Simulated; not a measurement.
Ideal-gas functions of `O[Si@]1(Cl)O[C@@H]1F` at 298.15 K and 1 bar, from a frequency run at PBE0-D4/def2-TZVP.

Molar mass 128.56 g/mol, point group C1 (symmetry number 1), electronic degeneracy 1, moments of inertia 108.541, 330.45, 388.306 u Å². Harmonic wavenumbers (cm⁻¹, unscaled): 108, 171, 223, 266, 332, 365, 506, 547, 719, 748, 846, 963, 1054, 1140, 1195, 1357, 3141, 3891.

Use S(trans) = R[1.5 ln M + 2.5 ln T − 1.1517]; rotational temperatures θ = 24.2544 K / I; S(rot) = R[ln(√π/σ · √(T³/θAθBθC)) + 1.5]; for each mode x = 1.438777 ν̃/T, S = R[x/(eˣ − 1) − ln(1 − e⁻ˣ)] and H = RT x/(eˣ − 1); 1 cm⁻¹ = 0.0119627 kJ/mol; R = 8.31446 J/(mol·K).

By hand: the entropy, in J/(mol·K).

Translation 169.4. Rotation: θ = 0.2235, 0.0734, 0.0625 K, giving 116.9. Vibration, mode by mode: 13.83, 10.14, 8.09, 6.79, 5.23, 4.61, 2.69, 2.30, 1.19, 1.06, 0.72, 0.45, 0.31, 0.22, 0.18, 0.09, 0.00, 0.00, in all 57.9. Electronic 0.0. Sum 344.2 J/(mol·K).

By hand: H − E and G − E in kJ/mol, counted from the electronic energy.

Zero-point energy ½ × 17572 × 0.0119627 = 105.1; thermal vibration 10.1; translation, rotation and pV give 4 RT = 9.9. H − E = 125.1 kJ/mol, and G − E = 125.1 − 298.15 × 344.2/1000 = 22.5 kJ/mol.

Vibration gives 17 % of the entropy, 13.8 J/(mol·K) of it from the mode under 150 cm⁻¹: soft modes count most, and the harmonic formula is weakest for them. The sum counts one conformer and one mirror image; others add a mixing term.

Wall times of runs on this molecule (8 atoms): PBE0-D4/def2-TZVP relaxation, 41 s; PBE0-D4/def2-TZVP vibrational analysis, 2.3 min. They ran on 4 threads of Arm Neoverse V1. The hosts were shared, so the times are rough. The program was a development build.
